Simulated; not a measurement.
A short molecular-dynamics run on CrCl tetrapyrazinoporphyrazine (C₂₄H₈ClCrN₁₆).

```yaml
crystal:
  periodic: [false, false, false]
  atoms:
    - {symbol: C, position_ang: [0.696208, 6.396482, -0.066852]}
    - {symbol: C, position_ang: [-0.720336, 6.394078, -0.065919]}
    - {symbol: N, position_ang: [-1.449346, 5.277986, -0.061847]}
    - {symbol: C, position_ang: [-0.712635, 4.166823, -0.052051]}
    - {symbol: C, position_ang: [0.696114, 4.169235, -0.052814]}
    - {symbol: N, position_ang: [1.429027, 5.282883, -0.063561]}
    - {symbol: C, position_ang: [1.121488, 2.772569, -0.042584]}
    - {symbol: N, position_ang: [2.381961, 2.391762, -0.038647]}
    - {symbol: C, position_ang: [2.767094, 1.132667, -0.041509]}
    - {symbol: N, position_ang: [1.972379, 0.003878, -0.044857]}
    - {symbol: C, position_ang: [2.771018, -1.122123, -0.042034]}
    - {symbol: N, position_ang: [2.390236, -2.382624, -0.039639]}
    - {symbol: C, position_ang: [1.131074, -2.767495, -0.043401]}
    - {symbol: N, position_ang: [0.002303, -1.972711, -0.044847]}
    - {symbol: C, position_ang: [-1.123715, -2.771354, -0.042008]}
    - {symbol: N, position_ang: [-2.384092, -2.390487, -0.036817]}
    - {symbol: C, position_ang: [-2.769222, -1.131320, -0.039177]}
    - {symbol: N, position_ang: [-1.974497, -0.002558, -0.043014]}
    - {symbol: C, position_ang: [-2.773187, 1.123469, -0.039248]}
    - {symbol: N, position_ang: [-2.392551, 2.383933, -0.036797]}
    - {symbol: C, position_ang: [-1.133344, 2.768822, -0.041509]}
    - {symbol: N, position_ang: [-0.004573, 1.973970, -0.044182]}
    - {symbol: C, position_ang: [-4.169764, 0.697963, -0.046008]}
    - {symbol: N, position_ang: [-5.283343, 1.430943, -0.053428]}
    - {symbol: C, position_ang: [-6.397033, 0.698252, -0.053995]}
    - {symbol: C, position_ang: [-6.394679, -0.718289, -0.053645]}
    - {symbol: N, position_ang: [-5.278627, -1.447415, -0.052881]}
    - {symbol: C, position_ang: [-4.167401, -0.710793, -0.045809]}
    - {symbol: C, position_ang: [-0.698309, -4.168071, -0.052478]}
    - {symbol: N, position_ang: [-1.431156, -5.281705, -0.061967]}
    - {symbol: C, position_ang: [-0.698231, -6.395286, -0.065719]}
    - {symbol: C, position_ang: [0.718273, -6.392784, -0.066680]}
    - {symbol: N, position_ang: [1.447228, -5.276591, -0.063913]}
    - {symbol: C, position_ang: [0.710433, -4.165596, -0.053437]}
    - {symbol: C, position_ang: [4.167706, -0.696665, -0.049983]}
    - {symbol: N, position_ang: [5.281323, -1.429586, -0.058683]}
    - {symbol: C, position_ang: [6.394945, -0.696743, -0.060356]}
    - {symbol: C, position_ang: [6.392461, 0.719801, -0.060037]}
    - {symbol: N, position_ang: [5.276348, 1.448853, -0.057960]}
    - {symbol: C, position_ang: [4.165225, 0.712097, -0.049609]}
    - {symbol: H, position_ang: [1.237391, 7.350508, -0.072302]}
    - {symbol: H, position_ang: [-1.264809, 7.346238, -0.070518]}
    - {symbol: H, position_ang: [-7.351006, 1.239547, -0.056587]}
    - {symbol: H, position_ang: [-7.346927, -1.262621, -0.055838]}
    - {symbol: H, position_ang: [-1.239343, -7.349367, -0.069971]}
    - {symbol: H, position_ang: [1.262788, -7.344917, -0.071685]}
    - {symbol: H, position_ang: [7.348988, -1.237923, -0.064041]}
    - {symbol: H, position_ang: [7.344667, 1.264190, -0.063554]}
    - {symbol: Cr, position_ang: [-0.000951, 0.000597, 0.204906]}
    - {symbol: Cl, position_ang: [0.000301, 0.000078, 2.397192]}
basis:
  gaussian: {orbitals: "6-31G*", fitting: {mean_field: def2-universal-jkfit}}
magnetization: {spin_polarized: true, initial_magnetization: 3}
hamiltonian: {xc: {name: PBE}, dispersion: d3bj}
md: {timestep: 1 fs, n_steps: 15, ensemble: nvt_langevin, temperature: 300, initial_velocities: maxwell_boltzmann, friction: 0.01, seed: 677}
scf: {omitted_lower_state_checks: [starts]}
```

```sh
$ dft run in.yaml --threads 2 --pin off --events-out ev --progress --plain --max-ram 22528MiB --backend cuda --devices 0, --max-vram 18GiB
```

```
step  time (fs)  potential energy (eV)  kinetic (eV)  T (K)
   0        0.0            -89738.2573        1.9001    294
   1        1.0            -89738.1516        1.8068    280
   2        2.0            -89737.9215        1.6211    251
   3        3.0            -89737.7294        1.3861    214
   4        4.0            -89737.6200        1.1851    183
   5        5.0            -89737.5270        1.1819    183
   6        6.0            -89737.3892        1.0722    166
   7        7.0            -89737.2292        0.9840    152
   8        8.0            -89737.1351        0.9673    150
   9        9.0            -89737.1855        1.0498    162
  10       10.0            -89737.3374        1.2475    193
  11       11.0            -89737.4171        1.4233    220
  12       12.0            -89737.3206        1.3354    207
  13       13.0            -89737.1846        1.2283    190
  14       14.0            -89737.1601        1.2090    187
  15       15.0            -89737.2127        1.3123    203
```

Velocities are drawn at the set temperature; a run this short doesn't reach equilibrium. Under Langevin dynamics the printed temperature counts 3N degrees of freedom, so it starts below the set value.

The 6-31G sets use Cartesian d functions.

Frames (Å, forces in eV/Å):

```xyz
50
time=0.0 fs
C     0.696    6.396   -0.067   -0.161    0.438    0.001
C    -0.720    6.394   -0.066    0.159    0.438    0.000
N    -1.449    5.278   -0.062   -0.683    0.018   -0.005
C    -0.713    4.167   -0.052    0.112   -0.298   -0.004
C     0.696    4.169   -0.053   -0.111   -0.301   -0.004
N     1.429    5.283   -0.064    0.683    0.020   -0.006
C     1.121    2.773   -0.043    0.024    0.286   -0.015
N     2.382    2.392   -0.039    0.365    0.370    0.008
C     2.767    1.133   -0.042    0.286    0.023   -0.015
N     1.972    0.004   -0.045   -0.630   -0.001   -0.011
C     2.771   -1.122   -0.042    0.287   -0.023   -0.016
N     2.390   -2.383   -0.040    0.370   -0.363    0.009
C     1.131   -2.767   -0.043    0.021   -0.287   -0.015
N     0.002   -1.973   -0.045    0.000    0.630   -0.011
C    -1.124   -2.771   -0.042   -0.022   -0.286   -0.015
N    -2.384   -2.390   -0.037   -0.369   -0.367    0.009
C    -2.769   -1.131   -0.039   -0.286   -0.026   -0.015
N    -1.974   -0.003   -0.043    0.630    0.002   -0.012
C    -2.773    1.123   -0.039   -0.286    0.019   -0.015
N    -2.393    2.384   -0.037   -0.366    0.366    0.010
C    -1.133    2.769   -0.042   -0.022    0.285   -0.016
N    -0.005    1.974   -0.044    0.000   -0.630   -0.011
C    -4.170    0.698   -0.046    0.300   -0.111   -0.004
N    -5.283    1.431   -0.053   -0.022    0.684   -0.006
C    -6.397    0.698   -0.054   -0.437   -0.161    0.002
C    -6.395   -0.718   -0.054   -0.439    0.159    0.002
N    -5.279   -1.447   -0.053   -0.019   -0.683   -0.006
C    -4.167   -0.711   -0.046    0.301    0.113   -0.005
C    -0.698   -4.168   -0.052    0.111    0.304   -0.004
N    -1.431   -5.282   -0.062   -0.683   -0.023   -0.005
C    -0.698   -6.395   -0.066    0.159   -0.438    0.001
C     0.718   -6.393   -0.067   -0.158   -0.438    0.001
N     1.447   -5.277   -0.064    0.683   -0.022   -0.006
C     0.710   -4.166   -0.053   -0.112    0.303   -0.004
C     4.168   -0.697   -0.050   -0.303    0.111   -0.004
N     5.281   -1.430   -0.059    0.023   -0.683   -0.006
C     6.395   -0.697   -0.060    0.437    0.161    0.001
C     6.392    0.720   -0.060    0.439   -0.159    0.001
N     5.276    1.449   -0.058    0.019    0.682   -0.005
C     4.165    0.712   -0.050   -0.300   -0.112   -0.004
H     1.237    7.351   -0.072    0.028   -0.006    0.000
H    -1.265    7.346   -0.071   -0.028   -0.007    0.000
H    -7.351    1.240   -0.057    0.006    0.028    0.000
H    -7.347   -1.263   -0.056    0.007   -0.029   -0.001
H    -1.239   -7.349   -0.070   -0.028    0.007   -0.001
H     1.263   -7.345   -0.072    0.028    0.007   -0.001
H     7.349   -1.238   -0.064   -0.007   -0.028    0.000
H     7.345    1.264   -0.064   -0.007    0.029    0.000
Cr   -0.001    0.001    0.205    0.000    0.000    0.101
Cl    0.000    0.000    2.397    0.000    0.000    0.104
50
time=5.0 fs
C     0.675    6.406   -0.100    2.107    0.143    0.519
C    -0.699    6.417   -0.031   -1.840    0.383   -0.719
N    -1.479    5.324   -0.063    0.942   -1.246    0.018
C    -0.699    4.201   -0.082   -1.407   -0.178    0.577
C     0.706    4.178   -0.039   -0.050   -0.621   -0.477
N     1.444    5.286   -0.083    0.038    0.566    0.005
C     1.115    2.739   -0.047    0.667    1.712    0.439
N     2.395    2.393   -0.005    0.038   -0.579   -0.394
C     2.783    1.115   -0.058   -0.409    0.978    0.301
N     1.987   -0.021   -0.041   -1.121    1.361   -0.031
C     2.784   -1.114   -0.032   -0.423   -2.075   -0.389
N     2.392   -2.388   -0.069    0.111   -0.229    0.048
C     1.107   -2.791   -0.088    2.444    1.351    0.294
N     0.027   -1.984   -0.045   -1.792    0.884   -0.058
C    -1.142   -2.796   -0.022    1.358    0.978   -0.128
N    -2.382   -2.421   -0.015   -1.485    0.419   -0.048
C    -2.779   -1.159   -0.047    0.239    0.556    0.277
N    -1.991   -0.016   -0.040    1.091   -0.120   -0.196
C    -2.780    1.111   -0.061   -0.433    0.406    0.374
N    -2.386    2.377   -0.017   -0.477    0.424   -0.256
C    -1.142    2.797   -0.035    0.311   -0.142   -0.101
N    -0.006    1.978   -0.027   -0.523   -0.712   -0.187
C    -4.199    0.700   -0.059    1.274    1.140    0.150
N    -5.307    1.483   -0.042   -0.132   -1.648   -0.320
C    -6.409    0.680   -0.088    0.082    1.038    0.325
C    -6.399   -0.745   -0.056   -0.553    1.099   -0.432
N    -5.269   -1.436   -0.024    0.127   -1.183   -0.065
C    -4.146   -0.697   -0.037   -1.682   -0.745   -0.071
C    -0.710   -4.146   -0.056    0.466   -1.511   -0.091
N    -1.446   -5.276   -0.039   -0.560    0.558   -0.111
C    -0.710   -6.372   -0.083    0.055   -2.340    1.161
C     0.710   -6.393   -0.027   -0.176    0.405   -0.574
N     1.441   -5.277   -0.035    0.638    0.098   -0.156
C     0.712   -4.155   -0.082   -0.912   -1.078    0.114
C     4.167   -0.693   -0.080    0.189    0.053    0.334
N     5.277   -1.420   -0.039    0.500   -0.949   -0.393
C     6.409   -0.707   -0.090    0.155    0.258    1.117
C     6.389    0.717   -0.029    1.537   -0.399   -1.023
N     5.285    1.428   -0.075   -0.591    1.447    0.221
C     4.170    0.710   -0.075   -0.377   -0.398   -0.106
H     1.221    7.364   -0.072   -0.041   -0.181   -0.173
H    -1.258    7.356   -0.111    0.152    0.208    0.283
H    -7.350    1.246   -0.108   -0.116   -0.252   -0.009
H    -7.384   -1.244   -0.150    0.518   -0.209    0.243
H    -1.212   -7.390    0.085    0.221    1.282   -0.603
H     1.264   -7.329   -0.068    0.032   -0.297    0.197
H     7.352   -1.264    0.043   -0.157    0.127   -0.336
H     7.316    1.314   -0.120   -0.027   -0.364    0.307
Cr   -0.003    0.006    0.217    0.014   -0.427   -0.224
Cl    0.018    0.001    2.388   -0.023    0.009    0.365
50
time=10.0 fs
C     0.694    6.417   -0.126    0.991   -0.344    0.787
C    -0.697    6.441   -0.003   -1.110    0.354   -1.078
N    -1.490    5.353   -0.062    1.109   -0.959    0.127
C    -0.713    4.225   -0.098   -0.457   -0.447    0.730
C     0.710    4.178   -0.037   -0.027    0.430   -0.533
N     1.471    5.302   -0.095   -0.712   -0.162   -0.084
C     1.119    2.742   -0.031    0.526    1.501    0.538
N     2.411    2.399    0.024   -0.604   -0.564   -0.587
C     2.779    1.117   -0.063   -0.339    0.502    0.396
N     1.980   -0.028   -0.038   -0.858    1.017    0.051
C     2.778   -1.146   -0.021    0.032   -0.090   -0.771
N     2.395   -2.405   -0.099    0.530   -0.373    0.098
C     1.131   -2.797   -0.133    0.307    0.890    0.553
N     0.017   -1.987   -0.054   -0.982    0.610   -0.084
C    -1.133   -2.806   -0.009    0.031    1.733   -0.230
N    -2.410   -2.438    0.004    0.101   -0.258   -0.100
C    -2.786   -1.183   -0.057    0.121    1.472    0.462
N    -1.991   -0.032   -0.048    0.628    0.157   -0.256
C    -2.794    1.108   -0.072    0.453    0.600    0.561
N    -2.387    2.380   -0.004   -0.477    0.245   -0.463
C    -1.143    2.820   -0.040   -0.141   -0.912   -0.011
N    -0.014    1.975   -0.012   -0.131    0.155   -0.316
C    -4.201    0.715   -0.069    0.231    0.849    0.222
N    -5.336    1.512   -0.043    0.764   -2.514   -0.458
C    -6.422    0.681   -0.117   -0.518    1.127    0.312
C    -6.401   -0.745   -0.072    0.244    0.522   -0.301
N    -5.252   -1.439    0.003   -1.212   -1.041   -0.223
C    -4.157   -0.703   -0.038   -0.709    0.313   -0.093
C    -0.715   -4.147   -0.060    0.407   -1.809   -0.074
N    -1.474   -5.268   -0.021    0.416    0.310   -0.259
C    -0.716   -6.372   -0.081    0.766    0.850    1.023
C     0.704   -6.392    0.004    0.254   -0.468   -0.659
N     1.443   -5.284   -0.009    0.377    0.411   -0.338
C     0.708   -4.162   -0.107   -0.473   -0.947    0.201
C     4.161   -0.689   -0.105    0.518   -0.990    0.759
N     5.275   -1.425   -0.024    0.764   -0.275   -0.713
C     6.429   -0.708   -0.095   -1.163   -0.290    1.345
C     6.401    0.704   -0.010    1.256    0.319   -1.499
N     5.290    1.428   -0.090   -0.634    0.694    0.394
C     4.163    0.703   -0.098    0.235    0.270   -0.141
H     1.197    7.381   -0.119    0.404    0.164   -0.168
H    -1.214    7.416   -0.074    0.099   -0.227    0.335
H    -7.388    1.240   -0.163    0.408   -0.539    0.037
H    -7.338   -1.319   -0.174    0.192    0.134    0.242
H    -1.222   -7.268    0.117   -1.019   -1.758   -0.228
H     1.284   -7.347   -0.012   -0.546    0.417    0.237
H     7.344   -1.288    0.038    0.239    0.039   -0.270
H     7.329    1.305   -0.130   -0.187   -0.425    0.448
Cr   -0.006    0.013    0.229   -0.075   -0.691   -0.498
Cl    0.033    0.004    2.385   -0.031   -0.005    0.574
50
time=15.0 fs
C     0.734    6.428   -0.135   -0.592    0.945    0.616
C    -0.716    6.474    0.010    1.501   -0.662   -0.950
N    -1.471    5.358   -0.066   -0.057    0.584    0.366
C    -0.736    4.246   -0.090    1.664   -1.704    0.350
C     0.720    4.187   -0.049   -0.615    0.981   -0.170
N     1.495    5.314   -0.117   -0.971   -0.373   -0.133
C     1.141    2.784    0.002   -0.757   -0.001    0.270
N     2.415    2.398    0.044   -0.546    0.093   -0.558
C     2.772    1.129   -0.061   -0.171   -0.717    0.312
N     1.956   -0.024   -0.032    0.269    0.129    0.024
C     2.766   -1.184   -0.021    0.934    2.652   -0.797
N     2.404   -2.428   -0.134    0.939   -0.351    0.188
C     1.163   -2.785   -0.162   -2.716   -1.072    0.600
N    -0.008   -1.978   -0.064    0.615    0.393   -0.088
C    -1.122   -2.786    0.000   -1.210    0.184   -0.355
N    -2.445   -2.451    0.014    1.522   -0.038   -0.146
C    -2.790   -1.177   -0.063   -0.072    0.828    0.448
N    -1.975   -0.050   -0.062   -0.357    0.877   -0.156
C    -2.802    1.113   -0.070    1.126    0.620    0.482
N    -2.388    2.385    0.004   -0.994   -0.265   -0.568
C    -1.146    2.818   -0.050    0.215   -0.361    0.250
N    -0.026    1.978    0.008    0.886    1.052   -0.369
C    -4.201    0.735   -0.083   -0.633   -0.364    0.186
N    -5.358    1.506   -0.052    1.360   -1.608   -0.425
C    -6.442    0.701   -0.143    0.288   -0.763    0.270
C    -6.397   -0.731   -0.095    0.797   -0.201    0.050
N    -5.248   -1.451    0.027   -1.705   -0.419   -0.496
C    -4.177   -0.711   -0.061    0.740    1.490    0.112
C    -0.713   -4.173   -0.065    0.421    0.438    0.125
N    -1.490   -5.255   -0.008    0.830   -0.874   -0.304
C    -0.715   -6.373   -0.056   -2.040   -1.807    0.882
C     0.697   -6.393    0.022   -0.494   -0.259   -0.130
N     1.446   -5.293    0.010    0.479    0.433   -0.408
C     0.710   -4.189   -0.121   -0.200    0.868    0.090
C     4.165   -0.699   -0.105    0.129   -1.502    0.750
N     5.285   -1.437   -0.017    0.283    0.025   -0.653
C     6.436   -0.712   -0.072   -0.707   -1.062    0.684
C     6.432    0.677   -0.016   -1.134    1.509   -1.002
N     5.284    1.442   -0.092    0.729   -0.792    0.324
C     4.162    0.694   -0.123    0.357    0.881    0.155
H     1.244    7.429   -0.204   -0.115   -0.903    0.055
H    -1.185    7.463    0.045   -0.279   -0.134    0.067
H    -7.409    1.184   -0.197   -0.381    0.296   -0.010
H    -7.248   -1.401   -0.173   -0.727    0.402    0.125
H    -1.339   -7.361    0.039    1.300    1.526   -0.371
H     1.248   -7.318    0.108    0.049   -0.617    0.052
H     7.365   -1.302   -0.044   -0.070    0.191   -0.020
H     7.352    1.255   -0.064    0.295    0.066    0.214
Cr   -0.007    0.018    0.241   -0.147   -0.578   -0.646
Cl    0.048    0.007    2.387   -0.039   -0.035    0.709
```

It took 2.4 min on 2 threads of AMD EPYC 7R13 on a shared host and a share (18 GiB) of an NVIDIA H100 80GB HBM3, peak host memory 1.4 GiB.
